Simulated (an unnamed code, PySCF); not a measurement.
Ga(Cl)3(OH2) (Cl3GaH2O), SMILES O.[Cl][Ga]([Cl])[Cl] (of its parts, which are bonded in the computed structure), neutral, multiplicity 1. Atoms are numbered in the order given.

```xyz
7

Ga     0.0572     0.0561     0.0000
Cl    -0.9989     0.4728    -1.8533
Cl     2.2054     0.1369     0.0000
Cl    -0.9989     0.4728     1.8533
O     -0.4190    -1.9811     0.0000
H     -0.9748    -2.1467     0.7819
H     -0.9748    -2.1467    -0.7819
```

Geometry optimised at B3LYP-D3(BJ)/def2-SVP. The structure was generated by enumeration; whether it is a known compound was not checked.

Vertical ionisation energy (IE) and electron affinity (EA) in eV. Rows of orbital energies are one-electron estimates. Where ΔSCF, EOM or ADC give a negative EA the extra electron is unbound and the value depends on the basis.

| level | IE | EA |
|---|---|---|
| −ε(HOMO), −ε(LUMO), ωB97X/def2-TZVP (PySCF) | 11.36 | -0.87 |
| −ε(HOMO), −ε(LUMO), PBE/def2-TZVP (PySCF) | [?] | [?] |
| ΔSCF, PBE0/def2-SVPD (unnamed code), final states of multiplicity 2 and 2 | 10.99 | 0.17 |
| ΔSCF, PBE/def2-SVPD (unnamed code), final states of multiplicity 2 and 2 | 10.39 | 0.40 |

**Question.** Fill in the missing entries. (An estimate is asked for; the answer gives what the named calculation found.)

**Answer.** 
- −ε(HOMO), −ε(LUMO), PBE/def2-TZVP (PySCF), IE: 7.46
- −ε(HOMO), −ε(LUMO), PBE/def2-TZVP (PySCF), EA: 2.17

**Question.** What vertical singlet–triplet gap does ΔSCF give with PBE0/def2-SVPD (unnamed code) and with PBE/def2-SVPD (unnamed code)? (Estimate from the structure and the level; the computed values follow.)

**Answer.** 6.03 and 5.26 eV (triplet above singlet where positive).
